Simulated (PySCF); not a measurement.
Coordinates in bohr (charge -1 multiplicity 1):
```
At    0.0000    0.0000    0.4864
S     4.2337    0.0000   -1.0694
S    -2.1168    3.6665   -1.0694
S    -2.1169   -3.6665   -1.0694
```

Level of theory: PBE0/[At def2-TZVPD with ECP60, S def2-TZVPD], scalar-relativistic core potentials, density fitting, no spin–orbit coupling, PySCF.

This geometry of [AtS3]- is a stationary point at this level.

What is the point group?

C3v.

Is it a minimum?

Yes: all harmonic wavenumbers are real.

Give the atomic charges and bond orders.


```csv
atom,Mulliken,Löwdin,polar tensor,Mayer order to At1
At1,1.01,0.45,1.19,–
"S2,3,4",-0.67,-0.48,-0.73,1.16
```

Give the ideal-gas entropy at 298.15 K and 1 bar by parts.

translation 180.2, rotation 112.1, vibration 51.0, spin 0.0; total 343.3 J/(mol K).

This need not be the most stable arrangement of these atoms. The lowest empty level of this anion is unbound, so it and the gap depend on the basis. No spin–orbit coupling is included, which matters more the heavier the element.

Cost: the PySCF run behind this (4 atoms in its input) needed 81 s (wall time) on 8 threads (processor not recorded).
